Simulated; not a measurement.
The numbers below are computed, except where a source is named.
Trend from K2+ to Fr2+: ionisation energy by Delta-SCF between NIST ground configurations, and size. Code: a radial shooting solver on a logarithmic mesh with Libxc functionals. Model: Dirac Kohn-Sham, LDA (Slater exchange, Perdew-Wang correlation), spin-unpolarised, spherical densities, finite nucleus; open shells fill j = l - 1/2 first; Fermi nuclear charge, rms radius of each element as measured or else 0.836 A^(1/3) + 0.57 fm.

species      configuration  configuration of the ion  IE (eV)  NIST (eV)       kind   -e(HOMO) (eV)  outermost  <r> outermost (bohr)
K2+           [Ne] 3s2 3p5              [Ne] 3s2 3p4   46.835     45.803  semi-emp.  39.162 (3p3/2)      3p3/2                  1.36
Rb2+     [Ar] 3d10 4s2 4p5         [Ar] 3d10 4s2 4p4   39.946     39.247  semi-emp.  33.532 (4p3/2)      4p3/2                  1.65
Cs2+     [Kr] 4d10 5s2 5p5         [Kr] 4d10 5s2 5p4   33.619     33.195  semi-emp.  28.317 (5p3/2)      5p3/2                  2.01
Fr2+              [Hg] 6p5                  [Hg] 6p4   30.357         34  semi-emp.  25.515 (6p3/2)      6p3/2                  2.22

Reference values: NIST Atomic Spectra Database (exp. = measured, semi-emp. = semi-empirical, theory = theoretical value adopted there). Spin polarisation and multiplet splitting are left out, so open shells lie too high by an amount that depends on their filling.

Beside tabulated values, note that spin-unpolarised runs miss the spin-polarisation part of the exchange energy of open shells.

Time and hardware: 8 timed runs behind this took 0.06 to 0.19 s of wall time each (median 0.12 s), on one thread (processor not recorded).
